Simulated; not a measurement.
Species: N5+. Configuration: [He] (the NIST ground configuration). Method: Dirac Kohn-Sham, Wu-Cohen GGA, spin-unpolarised, spherical densities, finite nucleus; Fermi nuclear charge, rms radius 2.5582 fm; computed with a radial shooting solver on a logarithmic mesh with Libxc functionals.

Radial electron density D(r) = 4 pi r^2 rho(r):

```
   r/bohr * D(r) (the largest magnitude, 7.11, reaches the edge; | marks zero)
  0.00719 |*
 0.007788 |*
  0.00837 |*
 0.009067 |*
 0.009744 | *
  0.01056 | *
  0.01143 | *
  0.01229 | *
  0.01331 |  *
  0.01431 |  *
   0.0155 |   *
  0.01665 |   *
  0.01804 |    *
  0.01954 |     *
    0.021 |     *
  0.02275 |      *
  0.02445 |       *
  0.02649 |        *
  0.02869 |          *
  0.03083 |           *
   0.0334 |             *
   0.0359 |              *
  0.03889 |                *
  0.04212 |                  *
  0.04527 |                    *
  0.04904 |                       *
   0.0527 |                         *
  0.05709 |                           *
  0.06135 |                              *
  0.06646 |                                 *
    0.072 |                                    *
  0.07737 |                                      *
  0.08382 |                                         *
  0.09007 |                                            *
  0.09758 |                                               *
   0.1057 |                                                 *
   0.1136 |                                                   *
   0.1231 |                                                    *
   0.1322 |                                                     *
   0.1433 |                                                      *
    0.154 |                                                      *
   0.1668 |                                                     *
   0.1807 |                                                    *
   0.1942 |                                                  *
   0.2103 |                                               *
    0.226 |                                            *
   0.2448 |                                        *
   0.2652 |                                    *
    0.285 |                                *
   0.3088 |                           *
   0.3318 |                       *
   0.3595 |                   *
   0.3894 |               *
   0.4185 |           *
   0.4533 |        *
   0.4872 |      *
   0.5278 |    *
   0.5672 |  *
   0.6144 | *
   0.6656 |*
   0.7153 |*
   0.7748 *
   0.8327 *
    0.902 *
```

D(r) has 1 maximum, at r = 0.148 bohr.

The calculation behind this took 0.02 s (wall time) on one thread (processor not recorded).
